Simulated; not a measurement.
Ti(C5H4Me)2(SH)2 (C₁₂H₁₆S₂Ti). The state is a singlet with charge 0. Geometry PBE-D4/def2-SVP.

```tsv
atom	x (Å)	y (Å)	z (Å)
C1	-0.7461	0.5037	-2.2148
C2	-0.4455	1.6420	-3.1397
C3	0.0583	-0.6604	-1.9911
C4	-0.6197	-1.5176	-1.0841
C5	-1.8551	-0.8924	-0.7309
C6	-1.9315	0.3400	-1.4337
C7	0.9222	-1.1702	1.6677
C8	1.7926	-2.2896	1.1800
C9	1.3873	0.1265	2.0492
C10	0.2838	0.9014	2.4805
C11	-0.8902	0.0889	2.3843
C12	-0.4878	-1.1882	1.9106
S13	1.9926	1.0978	-0.7749
S14	-1.2426	2.5229	0.2558
Ti15	-0.1144	0.4133	0.1657
H16	-0.8762	2.5863	-2.7549
H17	-0.8783	1.4466	-4.1444
H18	0.6456	1.7865	-3.2519
H19	1.0393	-0.8517	-2.4423
H20	-0.2595	-2.4914	-0.7350
H21	-2.6232	-1.2921	-0.0590
H22	-2.7606	1.0552	-1.3804
H23	1.1972	-3.1530	0.8255
H24	2.4525	-2.6567	1.9941
H25	2.4457	-1.9457	0.3516
H26	2.4329	0.4486	2.0128
H27	0.3279	1.9347	2.8408
H28	-1.9132	0.4044	2.6178
H29	-1.1456	-2.0492	1.7429
H30	2.5344	1.7821	0.2713
H31	-0.7225	3.0774	1.3867
```

Single mean-field runs in def2-TZVP are fitted with def2-universal-jkfit.

(1) Estimate the orbital energies around the gap (eV) with HF/STO-3G, PBE-D4/def2-TZVP, PBE0-D4/def2-SVP, PBE0-D4/def2-TZVP, BHLYP-D4/def2-TZVP.

Results:

(1) 
```csv
orbital,HF/STO-3G,PBE-D4/def2-TZVP,PBE0-D4/def2-SVP,PBE0-D4/def2-TZVP,BHLYP-D4/def2-TZVP
HOMO−9,-10.99,-8.65,-9.97,-10.03,-11.42
HOMO−8,-10.72,-8.56,-9.94,-10.00,-11.21
HOMO−7,-8.75,-6.81,-7.92,-7.95,-8.88
HOMO−6,-8.35,-6.56,-7.65,-7.70,-8.70
HOMO−5,-7.63,-6.44,-7.49,-7.57,-8.53
HOMO−4,-7.36,-6.37,-7.42,-7.46,-8.37
HOMO−3,-7.09,-6.12,-7.15,-7.22,-8.15
HOMO−2,-6.66,-6.04,-7.05,-7.13,-8.05
HOMO−1,-6.15,-5.65,-6.58,-6.64,-7.46
HOMO,-5.24,-4.89,-5.74,-5.88,-6.77
LUMO,6.44,-2.77,-1.78,-1.86,-0.73
LUMO+1,7.28,-1.91,-0.90,-0.96,-0.02
LUMO+2,8.28,-1.72,-0.83,-0.92,0.11
LUMO+3,8.47,-1.63,-0.66,-0.70,0.35
LUMO+4,9.08,-1.47,-0.49,-0.53,0.51
LUMO+5,9.66,-0.38,0.55,0.38,0.95
```

Time and hardware: 5 timed runs behind this (inputs of 31 atoms) needed 1.6 to 5.5 s of wall time each (median 3.4 s), on one NVIDIA H100 GPU, with 2 threads of AMD EPYC 7R13. Of these: PBE0-D4/def2-SVP single point, 2.4 s; PBE0-D4/def2-TZVP single point, 3.4 s; BHLYP-D4/def2-TZVP single point, 4.1 s; PBE-D4/def2-TZVP single point, 5.5 s. This isn't a like-for-like benchmark. The hosts and some GPUs were shared, so the times are rough. The program was a development build.
